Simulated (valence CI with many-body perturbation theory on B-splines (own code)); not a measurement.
**Og79+: input, log and results**

Calculated by configuration interaction combined with many-body perturbation theory (CI+MBPT): three valence electrons over a frozen Dirac-Fock core [Kr], a basis of 9 s, 9 p, 10 d, 8 f, 5 g, 3 h, 1 i functions for each j, with the one-electron correlation potential Σ1 (screened to all orders), the two-electron term Σ2, the three-electron term Σ3, Breit, model QED; selected single and double excitations, second order for the rest (own B-spline code, finite nucleus).

Command, and the settings that its task file holds:

```sh
python run_cv.py task.json out
```

```
atom Og  Z=118  mass_number=295  rms_radius_fm=6.1352
core [Kr]
valence 4d3
avg = 1
basis = L
breit = 1
cap = 40000
capref = 1200
cscale = 1
de = 0.0
dress = 0
eps = 2e-08
h = 0.27
hh = 1
l2 = 3
lcore = 6
maxit = 60
n2 = 5
natural = 1
nlev = 60
nno = [6, 6, 7, 6, 4, 3, 1]
nroot = 26
nsp = [3, 3, 3, 2, 1, 0, 0]
pt2 = 1
qed = 1
rpa = 1
s1 = 1
s2 = 1
s3 = 1
screen = 1
tol = 2e-05
```

It took 40 s on 1 thread of Arm Neoverse V2, on a shared host.

Log. The first blocks belong to the next ion, which gives the ionisation energy. Fields: 2J, parity (1 odd), roots, reference size, generating configurations, candidates as configurations/state functions, variational space P, stored matrix elements, Davidson steps; e2 is the range of second-order energies in hartree. The first line gives the box (bohr), its intervals, the orbitals and the steps of their self-consistent field. Window is the range of levels sought, series limit the energy at which the first omitted orbital would enter, core excitation an estimate of the first excitation out of the core, left out the lowest levels not solved, and shifts from estimates the range by which levels moved from their first estimate, all in cm⁻¹.

```
rmax 1.9 intervals 55 orbitals 81 references ['4d3', '4d2 4f', '4d 4f2', '4f3', '4d2 5s'] scf 2 t 1.1
2J=4 par=0 roots 2 ref 43 generators 2 cand 1141/1141 P 769/769 nnz 0 it 0
2J=4 par=0 roots 2 ref 43 generators 3 cand 415/415 P 973/973 nnz 0 it 0
   second order: generators 5 cand 211/211 e2 -0.00000 -0.00000
2J=0 par=0 roots 2 ref 13 generators 3 cand 348/348 P 315/315 nnz 0 it 0
2J=0 par=0 roots 2 ref 13 generators 4 cand 46/46 P 337/337 nnz 0 it 0
   second order: generators 4 cand 24/24 e2 -0.00000 -0.00000
reference levels 721, estimated 7, window 1838593 1/cm; series limit 32521370, core excitation 2750130
2J=3 par=0 roots 2 ref 70 generators 2 cand 2265/5541 P 1217/3075 nnz 2.8e+06 it 4
2J=3 par=0 roots 2 ref 70 generators 5 cand 4788/12330 P 1730/4431 nnz 5.2e+06 it 4
   second order: generators 6 cand 4275/10974 e2 -0.00002 -0.00001
2J=5 par=0 roots 2 ref 84 generators 2 cand 2385/6882 P 1256/3784 nnz 3.9e+06 it 4
2J=5 par=0 roots 2 ref 84 generators 5 cand 5053/15869 P 1790/5495 nnz 7.7e+06 it 5
   second order: generators 6 cand 4519/14158 e2 -0.00002 -0.00001
2J=9 par=0 roots 1 ref 70 generators 1 cand 2151/6439 P 1177/3411 nnz 3.3e+06 it 4
2J=9 par=0 roots 1 ref 70 generators 3 cand 4765/15754 P 1581/4772 nnz 6.2e+06 it 4
   second order: generators 4 cand 4361/14393 e2 -0.00002 -0.00002
2J=7 par=0 roots 1 ref 81 generators 2 cand 2403/7341 P 1233/3676 nnz 3.9e+06 it 4
2J=7 par=0 roots 1 ref 81 generators 3 cand 5040/17066 P 1718/5259 nnz 7.4e+06 it 4
   second order: generators 5 cand 4555/15483 e2 -0.00002 -0.00002
2J=1 par=0 roots 1 ref 40 generators 1 cand 1871/3011 P 1144/1858 nnz 0 it 4
2J=1 par=0 roots 1 ref 40 generators 2 cand 4014/6613 P 1626/2676 nnz 1.9e+06 it 4
   second order: generators 5 cand 3532/5795 e2 -0.00001 -0.00001
left out: unestimated 3290732, estimated none, shifts from estimates -6 to 4
operators 3.0
```

The Davidson iterations converged.

The last digits are not significant, and no measured levels were compared; by estimate large intervals hold to a few tenths of a per cent, small ones and those within an open d or f shell to about a per cent. Only levels of the ground parity were solved; by the run's estimate the other parity begins above the list, which can be wrong where configurations are misplaced. The start configuration was taken from a lighter ion of the sequence.

| Property | Result |
| --- | --- |
| Valence energy | -740.4723 hartree |
| Ionisation energy | 6603.8 eV |
| Reference configurations for the orbitals | 4d3, 4d2 4f, 4d 4f2, 4f3, 4d2 5s |
| Radial orbitals | 81 |
| Box radius | 1.867 bohr |
| Largest variational space | 5495 |
| Lowest levels | (4d3/2^3) J=3/2 0.00, (4d3/2^2 4d5/2) J=5/2 [a] 201.00, (4d3/2^2 4d5/2) J=3/2 204.92, (4d3/2^2 4d5/2) J=9/2 208.41, (4d3/2^2 4d5/2) J=7/2 209.19, (4d3/2^2 4d5/2) J=1/2 209.22, (4d3/2^2 4d5/2) J=5/2 [b] 227.96 eV |

Levels are named by their leading jj configuration (3d3/2^4 stands for four electrons in 3d with j = 3/2), which in mixed levels can hold well under half, so a name can repeat and another be missing. Letters in brackets count levels of one name in rising energy.
